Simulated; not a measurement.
Breaking the N3–H4 bond in H3NSe (SMILES N[SeH]) (multiplicity 1 held, fragments rigid). Energies count from the point at 1.012 Å.
Geometry at that point (charge 0, multiplicity 1):
```xyz
5

Se    -0.04297     0.31559     0.23262
H     -1.26689     0.77294    -0.47788
N      0.36657    -1.22733    -0.72479
H      0.54788    -1.01069    -1.69644
H     -0.38582    -1.90097    -0.66111
```

R- and RO- levels are restricted; in cc, def2 and unpolarised 6-31G sets they are followed outwards from rest. Active spaces are followed from a long bond inwards. Levels need not reach the same state.

Correlated levels freeze the cores. Filled d and f shells under p-block atoms count as core.

Codes used: the program with Gaussian orbitals. Each number belongs to the level named beside it.

R-PBE/cc-pVTZ gives 126.49 kcal/mol for the energy at R = 3.238 Å.

**Question.** How do the other levels lie against it? Give each less PBE: R-r2SCAN/cc-pVTZ, R-B3LYP/cc-pVTZ, R-wB97X-V/cc-pVTZ, R-MP2/cc-pVTZ, R-CCSD(T)/cc-pVTZ, SC-NEVPT2 on CASSCF(2,2)/cc-pVTZ, FIC-MRCISD+Q on CASSCF(2,2)/cc-pVTZ.

**Answer.** R-r2SCAN/cc-pVTZ 9.75; R-B3LYP/cc-pVTZ 13.74; R-wB97X-V/cc-pVTZ 41.63; R-MP2/cc-pVTZ 7.63; R-CCSD(T)/cc-pVTZ -30.76; SC-NEVPT2 on CASSCF(2,2)/cc-pVTZ -17.69; FIC-MRCISD+Q on CASSCF(2,2)/cc-pVTZ -19.38 kcal/mol. 4 of 7 lie above PBE; the widest gap is to R-wB97X-V/cc-pVTZ. Restricted coupled cluster breaks down at so long a bond, where its curve can turn over: the R-CCSD(T) value, below both multireference levels here, is a failure of the method and not the bond's true energy.

Doubts at one or more of the structures used: a restricted determinant that unrestricted orbitals would lower (R-PBE/cc-pVTZ, R-r2SCAN/cc-pVTZ, R-B3LYP/cc-pVTZ, R-wB97X-V/cc-pVTZ, R-MP2/cc-pVTZ, R-CCSD(T)/cc-pVTZ); other coupled-cluster roots lie near (R-CCSD(T)/cc-pVTZ); T1 above 0.05 (R-CCSD(T)/cc-pVTZ).
